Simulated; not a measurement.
A nudged elastic band was laid between two geometries of C2H5BOS2 (11 atoms, charge 0, multiplicity 1).

Theory: RKS PBE-D4/6-31G*.

```json
{"movable images": "5", "climbing image": "yes", "spring": "5.0 eV/Å²", "optimiser": "quadratic models (default)", "start path": "IDPP", "force threshold": "0.05 eV/Å", "iteration limit": "60", "end points": "relaxed"}
```

Image 0:

```xyz
11
Properties=species:S:1:pos:R:3
B 0.242 -0.945 -0.917
C 0.892 -1.581 0.410
O 1.838 -2.233 0.711
S -0.538 -1.026 1.771
S -1.223 -0.012 0.071
C -0.543 1.679 0.259
H -0.265 -1.807 -1.604
H 0.922 -0.145 -1.523
H -1.084 2.195 1.064
H -0.710 2.195 -0.701
H 0.533 1.622 0.479
```

Image 6:

```xyz
11
Properties=species:S:1:pos:R:3
B 0.250 -0.944 -0.916
C 0.888 -1.585 0.415
O 1.828 -2.245 0.721
S -0.544 -1.026 1.769
S -1.223 -0.012 0.065
C -0.546 1.679 0.255
H 0.936 -0.139 -1.508
H -0.251 -1.800 -1.613
H -1.084 2.191 1.066
H -0.720 2.199 -0.701
H 0.531 1.625 0.469
```

(1) What changes between the two ends?

(2) Give the energies along the band, and the barrier.

(3) What is the geometry of the highest image?

(4) What are the harmonic wavenumbers there?

Results:

(1) No bond is made or broken. The dihedral H7–B1–C2–S4 goes from -104 to 122°. The two ends are copies of one structure, up to a mirror image or an exchange of like atoms.

(2) It converged. The highest image is number 3 of 0 to 6, 1.20 eV above the ends, which have the same energy within 2 meV. A vibrational analysis at the climbing image gives one clearly imaginary mode, 261i cm⁻¹: a first-order saddle point.

| image | path coordinate (Å) | energy (eV) | dihedral H7–B1–C2–S4 (°) |
| --- | --- | --- | --- |
| 0 | 0.00 | 0.00 | -104 |
| 1 | 1.31 | 0.10 | -115 |
| 2 | 2.62 | 0.92 | -142 |
| 3 | 3.93 | 1.20 | 169 |
| 4 | 5.28 | 0.95 | 128 |
| 5 | 6.63 | 0.11 | 117 |
| 6 | 7.98 | 0.00 | 122 |

(3) 
```xyz
11
Properties=species:S:1:pos:R:3
B 0.419 -1.479 -1.195
C 0.224 -1.898 0.337
O 0.653 -2.940 0.819
S -0.595 -0.767 1.555
S -1.545 0.777 0.528
C -0.221 2.035 0.398
H 1.141 -2.188 -1.840
H -0.089 -0.503 -1.668
H 0.207 2.258 1.387
H -0.699 2.943 -0.004
H 0.570 1.705 -0.295
```

(4) 261i, 42, 76, 159, 188, 230, 298, 353, 420, 494, 551, 683, 821, 953, 959, 971, 991, 1191, 1333, 1439, 1454, 1680, 2602, 2704, 2994, 3086, 3102 cm⁻¹.

The run took 4.3 min on 2 threads of Arm Neoverse V1, with other jobs on the host, peak memory 0.15 GiB.
